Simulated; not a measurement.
Species: Sm V. Configuration: [Kr] 4d10 4f5 5s2 5p5 (not the ground configuration).

Calculated with a radial shooting solver on a logarithmic mesh with Libxc functionals: scalar-relativistic Kohn-Sham, PBE, spin-polarised, spherical densities, finite nucleus; open shells are filled with parallel spins first (spin-orbit coupling, left out, can overturn this in heavy ions); Fermi nuclear charge, rms radius 5.0819 fm.

Energy parts (eV):
part                      energy
total                 -283628.85
kinetic                303153.25
electron-nucleus      -687802.98
Hartree                107388.01
exchange-correlation    -6367.12

Orbitals (lengths in bohr, moments of r in powers of bohr; r(90%) holds 90 % of the orbital's charge):
\begin{tabular}{lrrrr}
orbital & occ. & eigenvalue (eV) & <r^2> & r(90%) \\ \hline
1s up & 1 & -46718.63 & 0.0007049 & 0.0411 \\
1s down & 1 & -46718.55 & 0.0007049 & 0.0411 \\
2s up & 1 & -7673.287 & 0.01111 & 0.150 \\
2s down & 1 & -7673.225 & 0.01111 & 0.150 \\
2p up & 3 & -6850.315 & 0.008918 & 0.139 \\
2p down & 3 & -6850.237 & 0.008917 & 0.139 \\
3s up & 1 & -1718.583 & 0.07430 & 0.374 \\
3s down & 1 & -1716.787 & 0.07420 & 0.374 \\
3p up & 3 & -1461.253 & 0.07441 & 0.379 \\
3p down & 3 & -1459.457 & 0.07428 & 0.379 \\
3d up & 5 & -1112.543 & 0.06282 & 0.360 \\
3d down & 5 & -1111.149 & 0.06267 & 0.360 \\
4s up & 1 & -380.3773 & 0.3776 & 0.831 \\
4s down & 1 & -375.9347 & 0.3774 & 0.830 \\
4p up & 3 & -295.6770 & 0.4260 & 0.890 \\
4p down & 3 & -291.2410 & 0.4258 & 0.889 \\
4d up & 5 & -176.7543 & 0.5163 & 1.00 \\
4d down & 5 & -172.3061 & 0.5167 & 1.00 \\
4f up & 5 & -48.8160 & 0.9697 & 1.47 \\
4f down & 0 & -44.5506 & 1.022 & 1.52 \\
5s up & 1 & -86.4168 & 2.045 & 1.93 \\
5s down & 1 & -83.0930 & 2.094 & 1.95 \\
5p up & 3 & -64.5074 & 2.642 & 2.21 \\
5p down & 2 & -61.7140 & 2.733 & 2.25 \\
\end{tabular}

The highest occupied level is 4f up at -48.816 eV. Spin moment in Bohr magnetons: 6.

Cost: the calculation behind this needed 0.27 s of wall time on one thread (processor not recorded).
